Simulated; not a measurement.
Values are calculated unless marked as measured or tabulated.
Kinetic energies: the exact non-interacting value of the Kohn-Sham orbitals and orbital-free approximations, as 100 (|E| - |E exact|)/|E exact|, negative where the magnitude is too small. Species: Kr [Kr]; Gd3+ [Xe] 4f7; Te4+ [Kr] 4d10 5s2. Code: a radial shooting solver on a logarithmic mesh with Libxc functionals. Model: non-relativistic Kohn-Sham, r2SCAN, spin-polarised, spherical densities, point nucleus; meta-GGA in the generalised Kohn-Sham scheme. Every spin shell is full or empty, so the densities are truly spherical. Functionals are evaluated on that one density, not self-consistently.

[
 {"functional": "exact (hartree)", "Kr": "2752.25", "Gd3+": "10819.6", "Te4+": "6608.62"},
 {"functional": "Thomas-Fermi", "Kr": "-5.86", "Gd3+": "-4.98", "Te4+": "-5.23"},
 {"functional": "von Weizsacker", "Kr": "-53.63", "Gd3+": "-61.68", "Te4+": "-58.92"},
 {"functional": "TF + vW", "Kr": "+40.51", "Gd3+": "+33.34", "Te4+": "+35.86"},
 {"functional": "TF + vW/9", "Kr": "-0.71", "Gd3+": "-0.72", "Te4+": "-0.66"},
 {"functional": "TF + vW/5", "Kr": "+3.42", "Gd3+": "+2.68", "Te4+": "+2.99"},
 {"functional": "LC94", "Kr": "+0.06", "Gd3+": "0.00", "Te4+": "+0.08"},
 {"functional": "APBEK", "Kr": "+0.13", "Gd3+": "+0.04", "Te4+": "+0.13"},
 {"functional": "Perdew 92", "Kr": "-0.70", "Gd3+": "-0.72", "Te4+": "-0.65"},
 {"functional": "Thakkar", "Kr": "-0.46", "Gd3+": "-0.72", "Te4+": "-0.57"},
 {"functional": "PG1", "Kr": "+17.23", "Gd3+": "+13.60", "Te4+": "+14.88"},
 {"functional": "DePristo-Kress", "Kr": "-0.06", "Gd3+": "-0.19", "Te4+": "-0.09"},
 {"functional": "Ernzerhof", "Kr": "-0.36", "Gd3+": "-0.48", "Te4+": "-0.39"}
]

Cost: 3 timed runs behind this took 0.18 to 0.24 s of wall time each, on one thread (processor not recorded).
